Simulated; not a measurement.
Reactions of CH10AlNSi2 (`C[SiH]([AlH2])N[SiH3]`).

Gas-phase electronic energies from the program, PBE0-D4/def2-TZVP geometries. CCSD(T)/CBS adds triple-zeta CCSD(T) − MP2 to the extrapolated MP2 energy (def2 sets, frozen cores). This one scheme is used for every species, atoms too. Double bonds are as drawn, so ΔE can hold a change between cis and trans. Functionals use def2-TZVPP. B3LYP here is the variant with VWN-RPA as its local correlation; programs differ in this. Open shells (•) are unrestricted, without spin–orbit coupling. Spin–orbit coupling would lower the free atoms: a little for Al, C, Si. Elements past krypton have def2 core potentials. For Sb outer-core shells are correlated without core-valence functions, so the limit isn't a true one: a few kJ/mol of doubt a bond, and 10 to 20 or more in all where bonds break to atoms. Each species was taken in one conformer, which may not be the lowest. Close contacts that the SMILES don't draw, and that count in the energies: H···Al 2.00 Å in `C[SiH]([AlH2])N[SiH3]`.

| reaction | B2PLYP (kJ/mol) | MP2/CBS(def2) (kJ/mol) | B3LYP-D4 (kJ/mol) |
| --- | --- | --- | --- |
| `C[SiH]([AlH2])N[SiH3]` → Al• + C• + 10 H• + N• + 2 Si• | 4739 | 4810 | 4811 |
| `C[SiH]([AlH2])N[SiH3]` + `C=C(O)S` → `O/C(S)=[CH]/[AlH2]` + `C[SiH2]N[SiH3]` | -32 | -32 | -25 |
| `C[SiH]([AlH2])N[SiH3]` + `F/C=C1/C[SiH2]1` → `C[SiH](F)N[SiH3]` + `[AlH2]/[CH]=C1/C[SiH2]1` | -241 | -257 | -230 |
| `C[SiH]([AlH2])N[SiH3]` + `O[SiH](S)Cl` → `[SiH3]O[SiH](S)Cl` + `C[SiH](N)[AlH2]` | -35 | -27 | -32 |
| `C[SiH]([AlH2])N[SiH3]` + `[SbH3]` → `C[SiH]([AlH2])[SbH2]` + `N[SiH3]` | 11 | -3 | 13 |
| `C[SiH]([AlH2])N[SiH3]` + `[NH2][AlH2]` → `[AlH2][NH][AlH2]` + `C[SiH2]N[SiH3]` | -103 | -103 | -94 |
| `C[SiH]([AlH2])N[SiH3]` + H₂S → `[SiH3]S` + `C[SiH](N)[AlH2]` | 14 | 20 | 20 |

Give the CCSD(T)/CBS values in the same order. (Best estimate.)

The program gave: 4816, -21, -241, -28, 4, -94, 21 kJ/mol.

Largest T1 diagnostic: 0.018, for Al•.

Wall times of runs on species here (3 to 15 atoms): PBE0-D4/def2-TZVPP single point (17 runs), 0.25 to 5.5 s each on 2 to 4 threads, plus one NVIDIA H100 GPU for one of the runs; CCSD(T)/def2-TZVPP single point (17 runs), 0.3 s to 3.6 min each on 2 to 4 threads, plus one NVIDIA H100 GPU for one of the runs. They ran on various AMD EPYC, Arm Neoverse and Intel Xeon processors (where recorded). Some hosts and some GPUs were shared with other jobs. The program was a development build.
